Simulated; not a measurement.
Values are calculated unless marked as measured or tabulated.
Re III, configuration [Xe] 4f14 5d5.

Level of theory: Dirac Kohn-Sham, AM05, spin-unpolarised, spherical densities, finite nucleus; open shells fill j = l - 1/2 first; Fermi nuclear charge, rms radius 5.3698 fm (a radial shooting solver on a logarithmic mesh with Libxc functionals).

Energy parts (eV):
part                       energy
total                  -454560.82
kinetic                 513660.21
electron-nucleus      -1136010.13
Hartree                 176581.63
exchange-correlation     -8792.54

Orbitals (lengths in bohr, moments of r in powers of bohr; r(90%) holds 90 % of the orbital's charge):
orbital  occ.  eigenvalue (eV)  r(90%)  small-component weight
1s1/2       2        -71492.55  0.0329                8.01e-02
2s1/2       2        -12402.18   0.118                1.82e-02
2p1/2       2        -11872.90   0.104                1.83e-02
2p3/2       4        -10435.11   0.115                1.65e-02
3s1/2       2        -2883.068   0.290                6.00e-03
3p1/2       2        -2645.895   0.282                5.95e-03
3p3/2       4        -2333.720   0.302                5.43e-03
3d3/2       4        -1933.558   0.275                5.32e-03
3d5/2       6        -1865.730   0.281                5.17e-03
4s1/2       2        -613.6932   0.633                1.99e-03
4p1/2       2        -514.6794   0.648                1.90e-03
4p3/2       4        -441.6519   0.696                1.70e-03
4d3/2       4        -278.6665   0.740                1.50e-03
4d5/2       6        -265.1677   0.757                1.45e-03
5s1/2       2        -101.2402    1.49                4.57e-04
5p1/2       2         -71.2524    1.66                3.79e-04
5p3/2       4         -60.2253    1.81                3.23e-04
4f5/2       6         -59.8018   0.948                1.05e-03
4f7/2       8         -57.2870   0.963                1.03e-03
5d3/2       4         -21.7608    2.71                1.61e-04
5d5/2       1         -20.7772    2.80                1.51e-04
6s1/2       0         -19.8634    3.90                7.21e-05
6p1/2       0         -14.0138    4.70                5.05e-05
6p3/2       0         -12.8148    5.05                4.45e-05

The highest occupied level is 5d5/2 at -20.777 eV. For comparison, the ionisation energy in NIST's Atomic Spectra Database is 27 eV (theoretical). In exact Kohn-Sham theory the highest level is minus the ionisation energy, but local and semilocal functionals leave it too shallow, through self-interaction and a potential that decays too fast; potentials with the right tail come closer. The density falls to 0.001 e/bohr^3 at r = 3.69 bohr.

Run on one thread of a shared host, so times are rough (Intel(R) Xeon(R) Platinum 8375C CPU @ 2.90GHz): 0.19 s of CPU time, 0.19 s wall, 15 iterations on 2299 mesh points.

Beside tabulated values, note that spin-unpolarised runs miss the spin-polarisation part of the exchange energy of open shells.
